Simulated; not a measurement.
Isolated molecules relaxed with PBE0-D4/def2-TZVP; ΔE leaves out vibrations. CBS: MP2 limit from def2 TZ/QZ plus the TZ coupled-cluster correction, frozen cores. DFT in def2-TZVPP. One conformer a species, not always the lowest. Close contacts that the SMILES don't draw, and that count in the energies: Cl···B 2.32 Å in `CB([SiH3])CCl`.

`CB(C)CCl` + `N=C(F)[SiH3]` → `CB([SiH3])CCl` + `CC(=N)F`  (formal exchange of groups at a B–C bond)

```
       level  ΔE (kJ/mol)
      PBE-D4         19.2
     PBE0-D4         18.5
      r2SCAN         25.2
HF/CBS(def2)         35.9
```

Q: What does CCSD(T)/CBS give? (An estimate is asked.)

A: the program gave: +28.2 kJ/mol. The listed levels differ from it by -9.0, -9.7, -3.0, 7.7 kJ/mol.

Largest T1 diagnostic among the species: 0.014.

In def2-TZVPP, CCSD(T) changes the Hartree–Fock value by −8.6 kJ/mol (the triples alone add −1.6 kJ/mol) and MP2 changes it by −6.7 kJ/mol.

CCSD(T)/CBS has its own doubt, a few kJ/mol and more with outer-core shells, so smaller differences from it don't rank the levels.

Wall times of runs on species here (8 to 13 atoms): PBE-D4/def2-TZVPP single point (4 runs), 2 to 5.5 s each; CCSD(T)/def2-TZVPP single point (4 runs), 46 s to 6.4 min each. They ran on 2 to 4 threads of various Arm Neoverse and Intel Xeon processors. The hosts were shared, so the times are rough. The program was a development build.
